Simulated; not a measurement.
Relaxing a trial structure of C3H8OSeSi2

The starting geometry of this gas-phase singlet was optimised with GFN2-xTB; its bonds are those of `[SiH3][Se]C1=CC[SiH2]O1`.

```yaml
atoms:
  - { symbol: C, position_ang: [-2.2013, -0.1286, 1.4809] }
  - { symbol: C, position_ang: [-2.8544, -0.4073, 0.3604] }
  - { symbol: C, position_ang: [-1.9953, -0.4460, -0.8724] }
  - { symbol: O, position_ang: [-0.8501, 0.0867, 1.4107] }
  - { symbol: Se, position_ang: [-2.8712, 0.0288, 3.2372] }
  - { symbol: Si, position_ang: [-0.7774, 0.4505, 4.0711] }
  - { symbol: Si, position_ang: [-0.2764, -0.0522, -0.1376] }
  - { symbol: H, position_ang: [-1.0493, 0.6033, 5.4987] }
  - { symbol: H, position_ang: [0.0768, -0.7047, 3.8246] }
  - { symbol: H, position_ang: [-0.2689, 1.6923, 3.5010] }
  - { symbol: H, position_ang: [-3.9140, -0.5899, 0.3305] }
  - { symbol: H, position_ang: [-2.0631, -1.4228, -1.3552] }
  - { symbol: H, position_ang: [-2.3449, 0.2866, -1.6023] }
  - { symbol: H, position_ang: [0.2787, 1.2463, -0.5020] }
  - { symbol: H, position_ang: [0.6744, -1.1580, -0.1402] }
```

Q: Where would you expect an optimisation with B3LYP-D3(BJ)/def2-SVP to take it?

A: It keeps its bonds, and is `[SiH3][Se]C1=CC[SiH2]O1`.

The energy falls by 0.23 eV over 8 steps:

```csv
step,E − E(last) (eV)
1,0.227
2,0.046
3,0.013
4,0.004
5,0.000
6,0.000
7,0.000
8,0.000
```

Final geometry (Å):

| atom | x (Å) | y (Å) | z (Å) |
| --- | --- | --- | --- |
| C | -2.1403 | -0.1234 | 1.4610 |
| C | -2.8424 | -0.4038 | 0.3470 |
| C | -2.0395 | -0.4604 | -0.9411 |
| O | -0.7867 | 0.0852 | 1.3604 |
| Se | -2.8395 | 0.0249 | 3.2374 |
| Si | -0.8152 | 0.4693 | 4.2486 |
| Si | -0.3004 | -0.0779 | -0.2842 |
| H | -1.2036 | 0.6060 | 5.6821 |
| H | 0.1482 | -0.6529 | 4.1019 |
| H | -0.2133 | 1.7433 | 3.7759 |
| H | -3.9190 | -0.5793 | 0.3708 |
| H | -2.1012 | -1.4489 | -1.4295 |
| H | -2.3853 | 0.2806 | -1.6835 |
| H | 0.3060 | 1.1985 | -0.7462 |
| H | 0.6955 | -1.1761 | -0.3953 |

The end wasn't checked by frequencies. Run with an electronic-structure code, 29 s on 4 threads of Arm Neoverse V1, on a shared host.
